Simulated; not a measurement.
Ligand exchange: CH8O2Si2 + SiH3(SnH3) → Si3H8O2 + SnH3(CH3)

Species: CH8O2Si2 `C[SiH](O)O[SiH3]`, singlet; SiH3(SnH3), singlet; Si3H8O2 `O[SiH]([SiH3])O[SiH3]`, singlet; SnH3(CH3), singlet. The partners trade CH3 for SiH3: Si–CH3 and Sn–SiH3 bonds give way to Si–SiH3 and Sn–CH3.

Shapes, held fixed at every level: PBE0-D4/def2-TZVP. Flexible molecules stand in one conformer, not always the lowest. Programs: an electronic-structure code. Electronic energies: no zero-point or thermal term.

| level | kind | ΔE (kJ/mol) | less CCSD(T)/def2-TZVPP |
| --- | --- | --- | --- |
| HF/def2-TZVPP | Hartree–Fock | +74.6 | +8.9 |
| r2SCAN-D4/def2-TZVPP | meta-GGA | +70.0 | +4.3 |
| B3LYP-D4/def2-TZVPP | global hybrid | +67.0 | +1.3 |
| wB97M-V/def2-TZVPP | range-separated hybrid | +72.6 | +6.9 |
| wB97X-V/def2-TZVPP | range-separated hybrid | +67.0 | +1.3 |
| B2PLYP/def2-TZVPP | double hybrid | +68.8 | +3.1 |
| CCSD/def2-TZVPP | coupled cluster or CI | +67.7 | +2.0 |
| CCSD(T)/def2-TZVPP | coupled cluster or CI | +65.7 | 0.0 |

The highest level, CCSD(T)/def2-TZVPP, gives ΔE = +65.7 kJ/mol; the levels span +65.7 to +74.6. The column of differences is taken from that level and isn't an error. No measured value is set beside it here. For atoms past krypton def2 sets carry core potentials with scalar relativity. Outer-core shells of Sn are correlated in most correlated rows, in sets that cover them unevenly.

Timing: 27 timed runs behind this (inputs of 8 to 13 atoms) took 1.2 s to 2.1 min of wall time each (median 7.5 s), on 2 threads of AMD EPYC 7R13 (where recorded), plus one NVIDIA H100 GPU for 8 of the runs. Some hosts and some GPUs were shared, and the program was a development build.
